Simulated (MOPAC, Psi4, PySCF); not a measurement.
Torsional profile of SMILES CC(C)([SiH2][SiH2]S)C, singlet. Scanned: dihedral Si5–Si6–S7–H21; all other coordinates were relaxed at GFN2-xTB. Points at φ and −φ are mirror images. Heavy atoms are numbered in the order of the SMILES CC(C)(C)[SiH2][SiH2]S, hydrogens after them in the order of the atoms that carry them; the mirror image has the same energies with the sign of each dihedral reversed.

Methods: RKS-B3LYP/6-311+G** = restricted B3LYP/6-311+G**, spherical d, density fitting // GFN2-xTB in PySCF; PBE/def2-SVP // GFN2-xTB (Psi4); PM7, restricted, heats of formation // GFN2-xTB (MOPAC).

Energies in kcal/mol, each method relative to its own lowest point.

```
φ / °  RKS-B3LYP/6-311+G**  PBE/def2-SVP   PM7
-----  -------------------  ------------  ----
-160                  0.82          1.07  0.13
-140                  1.14          1.38  0.43
-120                  1.32          1.53  0.67
-100                  1.03          1.16  0.68
-80                   0.42          0.47  0.53
-60                   0.00          0.00  0.51
-40                   0.11          0.09  0.79
-20                   0.58          0.56  1.22
0                     0.86          0.85  1.42
20                    0.58          0.56  1.22
40                    0.11          0.09  0.79
60                    0.00          0.00  0.51
80                    0.42          0.47  0.53
100                   1.03          1.16  0.68
120                   1.32          1.53  0.67
140                   1.14          1.38  0.43
160                   0.82          1.07  0.13
180                   0.68          0.94  0.00
```
